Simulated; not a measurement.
Reactions of `C=CCCC`.

Program: an electronic-structure code. Geometries: PBE0-D4/def2-TZVP. ΔE: electronic, gas phase. CCSD(T)/CBS is the MP2 limit (def2-TZVPP, def2-QZVPP) plus CCSD(T) − MP2 in def2-TZVPP, frozen cores. This one scheme is used for every species, atoms too. DFT in def2-TZVPP. Open shells (•) are unrestricted, without spin–orbit coupling. Spin–orbit coupling would lower the free atoms: a little for C. For Br outer-core shells are correlated without core-valence functions, so the limit isn't a true one: a few kJ/mol of doubt a bond, and 10 to 20 or more in all where bonds break to atoms. Scalar relativity is left out up to krypton. One conformer a species, not always the lowest.

| reaction | CCSD(T)/CBS(def2) (eV) |
| --- | --- |
| `C=CCCC` + `CCNC` → `CCCCNC` + `C=CC` | ? |
| `C=CCCC` + `COC(C)=O` → `C=CCOC(C)=O` + `CCC` | -0.05 |
| `C=CCCC` → `C/C=C\CC` | ? |
| `C=CCCC` → 5 C• + 10 H• | ? |
| `C=CCCC` → `C[C@H]1C[C@@H]1C` | 0.19 |
| `C=CCCC` + `CC[SiH2]S` → `CC[SiH2]SC` + `C=CCC` | 0.14 |
| `C=CCCC` → `CC1(C)CC1` | 0.14 |
| `C=CCCC` → `CC1CCC1` | 0.17 |
| `C=CCCC` + HBr → `CCCBr` + `C=C` | 0.17 |
| `C=CCCC` → `C=CCC` + `[CH2]` (triplet) | 4.52 |

Fill in the missing values. (Best estimate.)

Computed: `C=CCCC` + `CCNC` → `CCCCNC` + `C=CC`: +0.02 eV; `C=CCCC` → `C/C=C\CC`: -0.04 eV; `C=CCCC` → 5 C• + 10 H•: +62.81 eV.

Largest T1 diagnostic: 0.014, for `COC(C)=O`.

Wall times of runs on species here (2 to 19 atoms): PBE0-D4/def2-TZVPP single point (18 runs), 0.5 to 15 s each on 2 to 4 threads, plus one NVIDIA H100 GPU for 3 of the runs; PBE0-D4/def2-TZVP vibrational analysis (11 runs), 1.9 s to 4.2 min each on 2 to 4 threads. They ran on various AMD EPYC, Arm Neoverse and Intel Xeon processors (where recorded). Some hosts and some GPUs were shared with other jobs. The program was a development build.
